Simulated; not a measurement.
Bonds to the group Y in adamantane-like cage (HSn)3(YSn)O6. All species are isolated molecules in the gas phase. Each species was relaxed from one start; no search for lower structures was made at this level. In the def2 sets, heavy atoms carry core potentials. Strings in code marks are SMILES.

The LUMO from two functionals at the same geometries (B3LYP-D3(BJ)/def2-SVP), both: PBE-D3(BJ)/def2-SVP and CAM-B3LYP-D3(BJ)/def2-SVP.

```
species                                                                           CAM-B3LYP-D3(BJ)/def2-SVP (eV)
--------------------------------------------------------------------------------  ------------------------------
Y = n-butyl                                                                                                -0.67
Y = allyl (adamantane-like cage (HSn)3(allylSn)O6)                                                         -0.78
Y = benzyl (adamantane-like cage (HSn)3(benzylSn)O6)                                                       -0.79
Y = phenyl (adamantane-like cage (HSn)3(phenylSn)O6)                                                       -0.72
Y = 2,2,2-trifluoroethyl (adamantane-like cage (HSn)3(2,2,2-trifluoroethylSn)O6)                           -0.96
Y = cyclopentyl (adamantane-like cage (HSn)3(cyclopentylSn)O6)                                             -0.65
```

Question: What does PBE-D3(BJ)/def2-SVP give for each?

Answer: 
- Y = n-butyl: -2.52
- Y = allyl (adamantane-like cage (HSn)3(allylSn)O6): -2.63
- Y = benzyl (adamantane-like cage (HSn)3(benzylSn)O6): -2.63
- Y = phenyl (adamantane-like cage (HSn)3(phenylSn)O6): -2.57
- Y = 2,2,2-trifluoroethyl (adamantane-like cage (HSn)3(2,2,2-trifluoroethylSn)O6): -2.80
- Y = cyclopentyl (adamantane-like cage (HSn)3(cyclopentylSn)O6): -2.50
Over these rows, drawn at random from the members with no instability flagged (it was tested for open shells, ions and some series alone), PBE minus CAM-B3LYP-D3(BJ): mean -1.85 eV, from -1.86 eV to -1.84 eV.
